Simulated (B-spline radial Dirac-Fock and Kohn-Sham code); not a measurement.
# Form factor and incoherent scattering function of Pb⁴⁺

System: Pb⁴⁺ in the configuration [Xe] 4f14 5d10, inside a Watson sphere of charge -4 and radius 1.8 Å (a model of the Madelung potential; inside it an electron's potential energy is raised by 32.0 eV).

Input file task.json (cfg lists n, l and occupation; rrms is the nuclear radius in fm):

```json
{"items": [{
  "Z": 82,
  "q": 4,
  "cfg": [[1, 0, 2], [2, 0, 2], [2, 1, 6], [3, 0, 2], [3, 1, 6], [3, 2, 10], [4, 0, 2], [4, 1, 6], [4, 2, 10], [4, 3, 14], [5, 0, 2], [5, 1, 6], [5, 2, 10]],
  "A": 208,
  "rrms": 5.5012,
  "watson": [-4, 1.8],
  "do": ["scatter"],
  "s": [0.0, 0.05, 0.1, 0.15, 0.2, 0.25, 0.3, 0.35, 0.4, 0.45, 0.5, 0.6, 0.7, 0.8, 0.9, 1.0, 1.1, 1.2, 1.4, 1.6, 1.8, 2.0, 2.5, 3.0, 3.5, 4.0, 5.0, 6.0],
  "pz": [0, 0.1, 0.2, 0.3, 0.4, 0.5, 0.6, 0.8, 1.0, 1.2, 1.4, 1.6, 1.8, 2.0, 2.5, 3.0, 4.0, 5.0, 7.0, 10.0, 15.0, 20.0, 30.0, 40.0, 60.0, 100.0],
  "hv_scatter": [1000, 5000, 8047.8, 10000, 30000, 100000, 500000, 1000000]
}]}
```

Launch: `python xray_run.py task.json out`

Model: Dirac-Fock densities. Program: a B-spline atomic structure program. f₀ is the Fourier transform of the spherical electron density, S the Waller-Hartree incoherent function, and s = sin θ/λ.

```tsv
s (Å⁻¹)	f₀	S
0	78.000	0.000
0.05	77.384	0.604
0.1	75.616	2.240
0.15	72.907	4.489
0.2	69.548	6.936
0.25	65.844	9.334
0.3	62.058	11.617
0.35	58.382	13.814
0.4	54.935	15.967
0.45	51.775	18.094
0.5	48.909	20.185
0.6	43.974	24.161
0.7	39.862	27.722
0.8	36.310	30.806
0.9	33.144	33.465
1	30.279	35.806
1.1	27.687	37.926
1.2	25.365	39.893
1.4	21.542	43.491
1.6	18.742	46.742
1.8	16.755	49.699
2	15.313	52.370
2.5	12.726	57.737
3	10.481	61.476
3.5	8.492	64.171
4	6.970	66.248
5	5.259	69.297
6	4.440	71.408
```

f₀ starts at the number of electrons, 78, and has fallen to half at s ≈ 0.72 Å⁻¹. The sum of ⟨r²⟩ over the electrons is 33.78 bohr².

Values without a named source are computed, but for edge energies of neutral atoms, which are taken from tables.
